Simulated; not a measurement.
Total energies of In(H2S)Et3 (C6H17InS) from the program at PBE0-D4/def2-TZVP, gas phase (1 Eh = 27.2114 eV = 2625.5 kJ/mol). The reference geometry is relaxed at r2SCAN-D4/def2-SVP.

```xyz
25

In   -0.013    0.160    0.255
S     0.487    0.076   -2.623
H     1.575    0.874   -2.522
H     1.235   -1.048   -2.528
C     1.755   -1.090    0.695
C     2.029   -1.271    2.190
H     2.629   -0.625    0.203
H     1.612   -2.074    0.213
H     2.921   -1.896    2.385
H     2.202   -0.306    2.696
H     1.184   -1.756    2.708
C    -1.975   -0.823    0.087
C    -1.930   -2.148   -0.673
H    -2.676   -0.118   -0.395
H    -2.362   -0.981    1.111
H    -2.920   -2.639   -0.733
H    -1.586   -2.015   -1.715
H    -1.243   -2.872   -0.201
C     0.142    2.355    0.343
C    -0.855    3.079   -0.560
H     1.181    2.641    0.095
H    -0.004    2.659    1.396
H    -0.764    4.180   -0.501
H    -0.726    2.810   -1.624
H    -1.898    2.829   -0.302
```

| state | geometry | energy (Eh) |
| --- | --- | --- |
| charge 0 singlet | reference | -826.84893 |
| charge 1 doublet | reference | -826.56327 |
| charge 1 doublet | relaxed at r2SCAN-D4/def2-SVP | -826.59459 |
| free In atom (doublet) | – | -190.11398 |
| free S atom (triplet) | – | -397.97371 |
| free H atom (doublet) | – | -0.50104 |
| free C atom (triplet) | – | -37.80537 |

In the def2 sets In takes a core potential; there is no spin–orbit coupling.

(1) Work out the vertical ionisation energy to the doublet.

(2) How much does the charge 1 doublet relax, and what is the adiabatic ionisation energy?

(3) What is the binding energy per atom against free atoms?

(1) E(charge 1 doublet) − E(charge 0 singlet) = -826.56327 − (-826.84893) = 0.28566 Eh = 7.77 eV. For comparison, −ε of the highest occupied level is 6.16 eV at this level, 1.61 eV less.

(2) Relaxation: -826.56327 − (-826.59459) = 0.03132 Eh = 0.85 eV. Adiabatic ionisation energy: 0.25434 Eh = 6.92 eV, without zero-point energy. 

(3) Atoms: 1 × (-190.11398) + 1 × (-397.97371) + 17 × (-0.50104) + 6 × (-37.80537) = -823.43759 Eh. Binding: -823.43759 − (-826.84893) = 3.41134 Eh = 92.83 eV, or 3.71 eV for each of 25 atoms (no zero-point energy, no counterpoise term).

Timing: 3 timed runs behind this (PBE0-D4/def2-TZVP single point; inputs of 25 atoms) took 20 s to 2.1 min of wall time each, on 4 threads of Arm Neoverse V2. Launch command: `dft run in.yaml --threads 4 --pin off --events-out ev --progress --plain --max-ram 6963MiB`. The hosts were shared, so the times are rough. The program was a development build.
